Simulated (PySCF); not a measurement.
## How the electrostatic solvation energy scales with the dielectric constant

System: C3H7BeBr (SMILES C[CH](C)[Be][Br]), singlet, at a GFN2-xTB geometry (such geometries of metal compounds can be far from the true shape). Level: M062X/6-31G in PySCF. Sums are taken with unrounded values, so a last digit can differ.

IEF-PCM at a fixed geometry gives E(solvent) - E(gas) = -4.15 kcal/mol in 2-propanol (ε = 19.264). Other solvents: tetrahydrofuran (ε = 7.4257), chloroform (ε = 4.7113).

Estimate the other solvents by scaling with f(ε) = (ε - 1)/(2ε + 1) (Onsager, for a dipole).

f = 0.4621 for 2-propanol; each estimate is -4.15 × f(ε)/0.4621.
| solvent | f(ε) | estimate (kcal/mol) | IEF-PCM run (kcal/mol) |
|---|---|---|---|
| tetrahydrofuran | 0.4054 | -3.64 | -3.52 |
| chloroform | 0.3561 | -3.20 | -3.02 |
The scaling leaves out higher multipoles, the cavity's shape and the solute's polarisation. Cavity and dispersion terms are in neither column.
